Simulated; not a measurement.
Reactions of CH5FSiZn (`FC[SiH2][ZnH]`).

Isolated molecules relaxed with PBE0-D4/def2-TZVP; ΔE leaves out vibrations. CBS: MP2 limit from def2 TZ/QZ plus the TZ coupled-cluster correction, frozen cores. This one scheme is used for every species. Scalar relativity is left out up to krypton. Each species was taken in one conformer, which may not be the lowest.

**Question.** Order these by ΔE at CCSD(T)/CBS, lowest first. (An estimate is asked.)
A. `FC[SiH2][ZnH]` + `OCF` → `FC[SiH2]F` + `O[CH2][ZnH]`
B. `FC[SiH2][ZnH]` + `COCF` → `FC[O][ZnH]` + `C[SiH2]CF`
C. `FC[SiH2][ZnH]` + `FC(F)(F)Cl` → `Cl[SiH2][ZnH]` + `FCC(F)(F)F`
D. `FC[SiH2][ZnH]` + `O[SiH3]` → `O[SiH2][SiH2][ZnH]` + `CF`
E. `FC[SiH2][ZnH]` → `[SiH2]` + `F[CH2][ZnH]`

**Answer.** C (-163.6 kJ/mol), B (-133.3 kJ/mol), A (-110.2 kJ/mol), D (-25.2 kJ/mol), E (+272.2 kJ/mol).

Largest T1 diagnostic: 0.016, for `FC[O][ZnH]`.

Wall-clock times of runs on species here: PBE0-D4/def2-TZVP vibrational analysis (14 runs), 0.9 s to 3.1 min each. They ran on 2 to 4 threads of various AMD EPYC, Arm Neoverse and Intel Xeon processors (where recorded). Some shared hosts; development build.
